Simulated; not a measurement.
Isoelectronic series with 38 electrons, all held in the configuration [Kr] 4d2, which need not be the ground one along the series. All-electron calculation, Dirac Kohn-Sham, PBE, spin-unpolarised, spherical densities, point nucleus; open shells fill j = l - 1/2 first. Program: a radial shooting solver on a logarithmic mesh with Libxc functionals. Total energies (hartree) and orbital eigenvalues (hartree) (* marks an orbital that is empty in some or all of the ions):

ion    E (hartree)     5s1/2*     4d5/2*      4d3/2      4p3/2
Sn12+  -6131.15001   -6.34270   -8.94493   -9.00622  -11.51755
Ce20+   -8701.5980  -14.25439  -20.47117  -20.64226  -24.25045
Dy28+  -11783.8794  -25.07166  -36.10710  -36.48277  -41.18405
W36+   -15414.2172  -38.90162  -55.81277  -56.53061  -62.33752
Pb44+  -19641.7498  -55.92207  -79.58288  -80.83253  -87.76765
Th52+  -24534.5490  -76.38974  -107.4267  -109.4600  -117.5535
Cf60+  -30190.6038  -100.6722  -139.3605  -142.5024  -151.7907
Sg68+  -36759.6118  -129.3151  -175.4012  -180.0618  -190.5862
Fl76+  -44492.3398  -163.1905  -215.5593  -222.2455  -234.0498

Timing: 9 timed runs behind this took 0.1 to 0.12 s of wall time each (median 0.11 s), on one thread (processor not recorded).
